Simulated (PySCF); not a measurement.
Geometry:
| atom | x (Å) | y (Å) | z (Å) |
| --- | --- | --- | --- |
| In1 | 1.745 | 0.055 | 1.608 |
| C2 | 0.880 | 0.066 | 3.575 |
| H3 | -0.057 | 0.640 | 3.546 |
| H4 | 1.552 | 0.511 | 4.322 |
| H5 | 0.650 | -0.967 | 3.875 |
| C6 | 3.672 | 0.061 | 0.660 |
| H7 | 3.665 | -0.673 | -0.159 |
| H8 | 4.481 | -0.187 | 1.361 |
| H9 | 3.862 | 1.058 | 0.235 |
| O10 | 0.448 | 1.323 | 0.365 |
| C11 | -0.392 | 0.735 | -0.389 |
| C12 | -1.256 | 1.523 | -1.181 |
| C13 | -2.255 | 1.178 | -2.083 |
| C14 | -2.706 | -0.078 | -2.481 |
| C15 | -2.225 | -1.307 | -2.034 |
| C16 | -1.220 | -1.591 | -1.119 |
| C17 | -0.376 | -0.751 | -0.358 |
| O18 | 0.474 | -1.289 | 0.422 |
| H19 | -1.081 | 2.592 | -1.032 |
| H20 | -2.760 | 2.030 | -2.549 |
| H21 | -3.515 | -0.102 | -3.214 |
| H22 | -2.709 | -2.189 | -2.466 |
| H23 | -1.019 | -2.649 | -0.926 |

Geometry: PBE0-D3(BJ)/def2-SVP; GIAO absolute shieldings from PySCF, gas phase, scalar relativity only through the core potential, averaged over equivalent atoms.

At PBE0/pcSseg-1 (def2-TZVP on In) (292 basis functions):
```csv
atoms,σ (ppm)
C11/C17,1.1
C13/C15,39.9
C12/C16,54.3
C14,55.1
C2/C6,193.2
H19/H23,23.86
H20/H22,23.87
H21,24.37
H3/H4/H5/H7/H8/H9,31.29
O10/O18,17.0
```

Q: Predict the values at KT2/pcSseg-1 (def2-TZVP on In) on the same geometry.

A: 
| atoms | σ at KT2/pcSseg-1 (def2-TZVP on In) | change |
| --- | --- | --- |
| C11/C17 | 13.5 | +12.4 |
| C13/C15 | 52.4 | +12.5 |
| C12/C16 | 63.3 | +9.0 |
| C14 | 62.9 | +7.8 |
| C2/C6 | 189.1 | -4.1 |
| H19/H23 | 24.10 | +0.24 |
| H20/H22 | 24.24 | +0.37 |
| H21 | 24.60 | +0.23 |
| H3/H4/H5/H7/H8/H9 | 31.10 | -0.19 |
| O10/O18 | 15.3 | -1.7 |

The largest change is at C13/C15 (carbon bonded to 2 C, H). Cost: 292 basis functions. The order of the carbon signals changes between the two levels.

In is described by an effective core potential, so it has no shielding of its own here; spin–orbit effects on the atoms bonded to it, which can be large, are absent, and the values of these neighbours are rough.

Wall-clock times with 23 atoms in the input: KT2/pcSseg-1 In:def2-TZVP NMR shielding, 42 s; PBE0/pcSseg-1 In:def2-TZVP NMR shielding, 43 s. They ran on 2 threads of AMD EPYC 9R45. Each time covers all that its run computed. The hosts were shared, so the times are rough.
